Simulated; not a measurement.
Reactions of FHO2SW (`[O]=[W]([OH])([F])=[S]`).

Calculated with an electronic-structure code (gas phase, PBE0-D4/def2-TZVP geometries, no zero-point term in ΔE). CCSD(T)/CBS is the MP2 limit (def2-TZVPP, def2-QZVPP) plus CCSD(T) − MP2 in def2-TZVPP, frozen cores. This one scheme is used for every species. DFT in def2-TZVPP. Elements past krypton have def2 core potentials. For W outer-core shells are correlated without core-valence functions, which leaves a few kJ/mol of doubt a bond. One conformer a species, not always the lowest.

```csv
reaction,PBE-D4 (kJ/mol),revPBE-D4 (kJ/mol),LDA (SPW92) (kJ/mol),ωB97M-V (kJ/mol),CCSD(T)/CBS(def2) (kJ/mol)
`[O]=[W]([OH])([F])=[S]` + NH₃ → `[NH2][W](=[O])([OH])=[S]` + H–F,51,50,44,51,39
`[O]=[W]([OH])([F])=[S]` + HCl → `[O]=[W]([OH])(=[S])[Cl]` + H–F,-2,-2,-1,2,-13
`[O]=[W]([OH])([F])=[S]` + CH₄ → `[CH3][W](=[O])([OH])=[S]` + H–F,136,135,131,132,118
`[O]=[W]([OH])([F])=[S]` + HCl → `[O]=[W]([F])(=[S])[Cl]` + H₂O,-19,-20,-13,-14,-24
`[O]=[W]([OH])([F])=[S]` + H–F → `[O]=[W]([F])([F])=[S]` + H₂O,-17,-17,-11,-16,-10
`[O]=[W]([OH])([F])=[S]` + CH₃OH → `C[O][W](=[O])([F])=[S]` + H₂O,-16,-16,-16,-14,-20
`[O]=[W]([OH])([F])=[S]` + CH₄ → `[CH3][W](=[O])([F])=[S]` + H₂O,113,113,114,111,101
`[O]=[W]([OH])([F])=[S]` + H₂O → `[O]=[W]([OH])([OH])=[S]` + H–F,25,24,19,24,19
`[O]=[W]([OH])([F])=[S]` + NH₃ → `[NH2][W](=[O])([F])=[S]` + H₂O,19,19,17,19,13
```

Largest T1 diagnostic: 0.023, for `[CH3][W](=[O])([F])=[S]`.

Wall-clock times of runs on species here (2 to 9 atoms): revPBE-D4/def2-TZVPP single point (16 runs), 0.15 to 5.5 s each; PBE0-D4/def2-TZVP vibrational analysis (15 runs), 0.8 s to 3.5 min each. They ran on 2 to 4 threads of various AMD EPYC, Arm Neoverse and Intel Xeon processors (where recorded). Some hosts were shared, so the times are rough. The program was a development build.
